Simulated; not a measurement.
Input and output for triphenylsulfonium pentafluorobenzenesulfonate (C24H15F5O3S2).

```yaml
crystal:
  periodic: [false, false, false]
  atoms:
    - {symbol: O, position_ang: [0.438135, -0.730231, -2.453696]}
    - {symbol: S, position_ang: [-0.818203, -1.383908, -1.965891]}
    - {symbol: O, position_ang: [-0.799520, -2.867146, -1.920664]}
    - {symbol: O, position_ang: [-1.367073, -0.739160, -0.705498]}
    - {symbol: C, position_ang: [-2.080453, -0.917759, -3.224059]}
    - {symbol: C, position_ang: [-2.861858, -1.854983, -3.921767]}
    - {symbol: F, position_ang: [-2.752444, -3.168911, -3.729203]}
    - {symbol: C, position_ang: [-3.809309, -1.436170, -4.876328]}
    - {symbol: F, position_ang: [-4.543758, -2.339535, -5.536626]}
    - {symbol: C, position_ang: [-3.993211, -0.070604, -5.134950]}
    - {symbol: F, position_ang: [-4.893896, 0.327850, -6.037356]}
    - {symbol: C, position_ang: [-3.222080, 0.878285, -4.443681]}
    - {symbol: F, position_ang: [-3.394998, 2.183622, -4.688955]}
    - {symbol: C, position_ang: [-2.281839, 0.446313, -3.497681]}
    - {symbol: F, position_ang: [-1.575544, 1.391811, -2.863233]}
    - {symbol: C, position_ang: [1.419073, 0.039088, 5.786361]}
    - {symbol: C, position_ang: [0.188714, -0.551917, 5.465807]}
    - {symbol: C, position_ang: [-0.239412, -0.599324, 4.128713]}
    - {symbol: C, position_ang: [0.576539, -0.051831, 3.126315]}
    - {symbol: S, position_ang: [-0.078987, -0.219592, 1.435627]}
    - {symbol: C, position_ang: [0.066626, 1.482728, 0.833194]}
    - {symbol: C, position_ang: [0.313821, 1.715816, -0.527535]}
    - {symbol: C, position_ang: [0.309440, 3.045778, -0.975935]}
    - {symbol: C, position_ang: [0.048570, 4.105238, -0.094227]}
    - {symbol: C, position_ang: [-0.212959, 3.843484, 1.259728]}
    - {symbol: C, position_ang: [-0.208700, 2.524456, 1.735859]}
    - {symbol: C, position_ang: [1.246119, -1.142814, 0.645635]}
    - {symbol: C, position_ang: [2.457032, -0.550511, 0.257999]}
    - {symbol: C, position_ang: [3.418707, -1.352516, -0.367242]}
    - {symbol: C, position_ang: [3.164364, -2.714885, -0.596147]}
    - {symbol: C, position_ang: [1.944719, -3.283301, -0.206450]}
    - {symbol: C, position_ang: [0.968748, -2.497790, 0.421146]}
    - {symbol: C, position_ang: [1.810544, 0.544888, 3.436838]}
    - {symbol: C, position_ang: [2.226304, 0.587526, 4.773276]}
    - {symbol: H, position_ang: [1.755229, 0.075006, 6.833631]}
    - {symbol: H, position_ang: [-0.445028, -0.980107, 6.256767]}
    - {symbol: H, position_ang: [-1.202917, -1.060515, 3.862234]}
    - {symbol: H, position_ang: [0.484658, 0.886970, -1.238933]}
    - {symbol: H, position_ang: [0.494053, 3.240236, -2.042698]}
    - {symbol: H, position_ang: [0.040906, 5.141780, -0.464014]}
    - {symbol: H, position_ang: [-0.427174, 4.667981, 1.956157]}
    - {symbol: H, position_ang: [-0.417632, 2.319598, 2.795364]}
    - {symbol: H, position_ang: [2.634146, 0.524897, 0.396374]}
    - {symbol: H, position_ang: [4.367385, -0.902877, -0.695949]}
    - {symbol: H, position_ang: [3.917813, -3.332351, -1.107833]}
    - {symbol: H, position_ang: [1.722574, -4.336774, -0.426490]}
    - {symbol: H, position_ang: [-0.016795, -2.916742, 0.663269]}
    - {symbol: H, position_ang: [2.438480, 0.976853, 2.645725]}
    - {symbol: H, position_ang: [3.191111, 1.052050, 5.027017]}
basis:
  gaussian: {orbitals: cc-pVDZ, fitting: {mean_field: def2-universal-jkfit}}
hamiltonian: {xc: {name: PBE0}, dispersion: d4}
scf: {lower_state_search: off}
```

```sh
$ dft run in.yaml --threads 2 --pin off --events-out ev --progress --plain --max-ram 32768MiB --backend cuda --devices 0, --max-vram 18GiB
```

Output, abridged:

```
Functional definition: PBE0
2942 factors; integrals over basis functions are off by at most 2.1e-1 eV
mean field evaluation 1: about -66441.3721 eV, gradient 1.1e2 eV
mean field evaluation 2: about -66408.5782 eV, gradient 1.7e2 eV
mean field evaluation 4: about -66469.1025 eV, gradient 1.6e1 eV
mean field evaluation 8: about -66469.7494 eV, gradient 5.5e-1 eV
mean field evaluation 16: about -66469.7299 eV, gradient 9.9e-4 eV
mean field -66469.72988711 eV, -2442.7175185503 hartree, gradient 7.9e-6 eV, S^2 0.000000; 0 other end points of the search recorded, 0 dependent functions left out
reference -66469.72994159 eV, -2442.7175205523 hartree; 130, 130 occupied and 429, 429 virtual orbitals, 2942 factors
Total energy: -66471.79108345 eV, -2442.7932661185 hartree
Checks for a lower state left out: stability, starts, cluster_reference, orbital_swaps, neighbouring_geometries, increment
```

It took 14 s on 2 threads of AMD EPYC 7R13 on a shared host and a share (18 GiB) of an NVIDIA H100 80GB HBM3, peak host memory 0.99 GiB.
